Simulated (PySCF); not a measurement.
Ligands exchanged one at a time, C OCH3-SiH3. Isolated molecules, 0 K electronic values unless said otherwise. One relaxed conformer stands for each flexible species; it need not be the lowest. Strings in code marks are SMILES.

The HOMO from two functionals at the same geometries (PBE0-D4/def2-SVP), both in PySCF: PBE-D3(BJ)/def2-TZVP and B3LYP-D3(BJ)/def2-TZVP. B3LYP has the VWN-RPA correlation part, as in Gaussian. 

```
species                                                                                                   B3LYP-D3(BJ)/def2-TZVP (eV)
--------------------------------------------------------------------------------------------------------  ---------------------------
0 of 4 OCH3 replaced by SiH3                                                                                                    -7.72
1 of 4 OCH3 replaced by SiH3 (`O(C(OC)(OC)[SiH3])C`)                                                                            -7.08
2 of 4 OCH3 replaced by SiH3 (`C([SiH3])(OC)([SiH3])OC` (C–O–C–Si torsion -170°, Si–C–O–C torsion -51°))                        -7.09
3 of 4 OCH3 replaced by SiH3 (`O(C)C([SiH3])([SiH3])[SiH3]` (C–O–C–Si torsion 64°))                                             -6.99
4 of 4 OCH3 replaced by SiH3                                                                                                    -8.62
```

### Question
What does PBE-D3(BJ)/def2-TZVP give for each?

### Answer

- 0 of 4 OCH3 replaced by SiH3: -6.32
- 1 of 4 OCH3 replaced by SiH3 (`O(C(OC)(OC)[SiH3])C`): -5.89
- 2 of 4 OCH3 replaced by SiH3 (`C([SiH3])(OC)([SiH3])OC` (C–O–C–Si torsion -170°, Si–C–O–C torsion -51°)): -6.00
- 3 of 4 OCH3 replaced by SiH3 (`O(C)C([SiH3])([SiH3])[SiH3]` (C–O–C–Si torsion 64°)): -5.84
- 4 of 4 OCH3 replaced by SiH3: -7.62
Over these rows, drawn at random from the members with no instability flagged (it was tested for open shells, ions and some series alone), PBE minus B3LYP-D3(BJ): mean +1.17 eV, from +1.01 eV to +1.40 eV.
